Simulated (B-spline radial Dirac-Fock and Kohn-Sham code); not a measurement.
# X-ray scattering factor of Md⁶¹⁺

System: Md⁶¹⁺, configuration [Kr] 4d4.

Level of theory: Dirac-Fock densities; a radial B-spline solver. f₀ is the Fourier transform of the spherical electron density, S the Waller-Hartree incoherent function, and s = sin θ/λ. The electron scattering factor follows from the Mott-Bethe formula f_e = 0.023934 Å⁻¹·(Z − f₀)/s².

```
s (Å⁻¹)      f₀       S  f_e (Å)
      0  40.000   0.000        –
   0.05  39.976   0.022  584.223
    0.1  39.903   0.088  146.230
   0.15  39.782   0.197   65.120
    0.2  39.613   0.347   36.731
   0.25  39.398   0.539   23.590
    0.3  39.139   0.768   16.451
   0.35  38.835   1.035   12.146
    0.4  38.490   1.335    9.351
   0.45  38.106   1.666    7.434
    0.5  37.684   2.025    6.062
    0.6  36.737   2.817    4.272
    0.7  35.672   3.686    3.191
    0.8  34.510   4.608    2.487
    0.9  33.276   5.562    2.001
      1  31.992   6.529    1.652
    1.1  30.681   7.495    1.391
    1.2  29.363   8.449    1.191
    1.4  26.782  10.291    0.906
    1.6  24.367  12.026    0.716
    1.8  22.193  13.648    0.582
      2  20.291  15.158    0.483
    2.5  16.646  18.456    0.323
      3  14.113  21.102    0.231
    3.5  12.117  23.238    0.174
      4  10.382  25.046    0.136
      5   7.628  28.044    0.089
      6   5.961  30.403    0.063
```

f₀ starts at the number of electrons, 40, and has fallen to half at s ≈ 2.04 Å⁻¹. The sum of ⟨r²⟩ over the electrons is 1.323 bohr². For an ion f_e diverges as s goes to zero, because of the net charge.

Values without a named source are computed, but for edge energies of neutral atoms, which are taken from tables.
